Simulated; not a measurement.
The curium ion Cm3+, configuration [Rn] 5f7.

All-electron calculation, scalar-relativistic Kohn-Sham, B86b exchange with PBE correlation, spin-polarised, spherical densities, finite nucleus; open shells are filled with parallel spins first (spin-orbit coupling, left out, can overturn this in heavy ions); Fermi nuclear charge, rms radius 5.8153 fm. Program: a radial shooting solver on a logarithmic mesh with Libxc functionals.

Energy parts (Ry):
part                        energy
total                  -62399.9049
kinetic                 74668.7336
electron-nucleus      -158945.2567
Hartree                 22899.0176
exchange-correlation    -1022.3994

Orbitals (lengths in bohr, moments of r in powers of bohr; r(max) is where P^2 peaks):
orbital  occ.  eigenvalue (Ry)    r(max)
1s down     1        -9461.874  0.007510
1s up       1        -9461.874  0.007510
2s up       1        -1800.346   0.04519
2s down     1        -1800.344   0.04519
2p up       3        -1473.680   0.03909
2p down     3        -1473.678   0.03909
3s up       1        -462.3399    0.1282
3s down     1        -462.2782    0.1282
3p up       3        -372.5372    0.1321
3p down     3        -372.4722    0.1321
3d up       5        -299.4457    0.1082
3d down     5        -299.3950    0.1082
4s up       1        -122.2212    0.2849
4s down     1        -122.1824    0.2849
4p up       3        -92.91955    0.3065
4p down     3        -92.88793    0.3065
4d up       5        -65.12321    0.3091
4d down     5        -65.08800    0.3092
4f up       7        -36.32247    0.2663
4f down     7        -36.26450    0.2664
5s up       1        -29.26488    0.5859
5s down     1        -29.07070    0.5848
5p up       3        -20.04007    0.6531
5p down     3        -19.78561    0.6514
5d up       5        -10.77181    0.7325
5d down     5        -10.46465    0.7296
6s up       1         -5.98416     1.230
6s down     1         -5.69532     1.236
6p up       3         -3.73266     1.472
6p down     3         -3.51990     1.489
5f up       7         -2.37283    0.9178
5f down     0         -2.06714    0.9160

The highest occupied level is 5f up at -32.284 eV. The spin density at the nucleus is -22.23 e/bohr^3 (1s 0.07, 2s -3.03, 3s -24.48, 4s 23.86, 5s -93.27, 6s 74.62).

The calculation behind this took 0.35 s of wall time on one thread (processor not recorded).
